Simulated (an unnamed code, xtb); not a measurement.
One start relaxed at several levels (xtb for GFN2-xTB, else the unnamed code in def2-TZVP; the unnamed code runs unrestricted): Al(Me)Cl (intended: SMILES [CH3][Al][Cl]), torsions set: Cl6-Al1-C2-H3 = 0 deg.

```xyz
6

Al     0.8562     1.0897     0.0220
C     -0.6746    -0.2247    -0.1291
H     -0.3699    -1.2441     0.1302
H     -1.0720    -0.2637    -1.1476
H     -1.5009     0.0460     0.5335
Cl     2.7611     0.5969     0.5909
```
Charge 0, spin multiplicity 2.

The start has about Cs symmetry, which a relaxation tends to keep; saddle points are then followed down their imaginary modes, and whether a run stops on one can hang on numerical noise. Bonds are judged by distance (1.2 times the sum of covalent radii, 1.32 for bridging hydrogen, 1.5 where pieces are held stiffly; atoms across a flat four-ring of two O, N, S or halogen bridges, and doubly bridged s-block atoms, are not joined).

The multiplicity alone is fixed; the levels may sit in different spatial states.

| level | first stationary point | lowering from it (kcal/mol) | final structure | point group | Al–C bonds (Å) | Al–Cl bonds (Å) | C–H bonds (Å) | lowest mode (cm⁻¹) | rough cost (core-s, shared machine) |
|---|---|---|---|---|---|---|---|---|---|
| GFN2-xTB | first-order saddle, 59i cm⁻¹ | 0.2 | same bonds | Cs | 2.023 | 2.049 | 1.093 to 1.095 | 59 | - |
| PBE | first-order saddle, 55i cm⁻¹ | 0.2 | same bonds | Cs | 1.980 | 2.140 | 1.098 to 1.102 | 59 | 200 |
| PBE0 | … | … | same bonds | Cs | … | … | … | 62 | 200 |

Task: Estimate the withheld PBE0 entries.

Result: 
- PBE0, first stationary point: first-order saddle, 57i cm⁻¹
- PBE0, Al–C bonds (Å): 1.964
- PBE0, Al–Cl bonds (Å): 2.123
- PBE0, C–H bonds (Å): 1.091 to 1.095
- PBE0, lowering from it (kcal/mol): 0.2

GFN2-xTB: This xTB method has no spin polarisation; the multiplicity only sets the occupations.
PBE, PBE0: At the end point <S²> = 0.75.
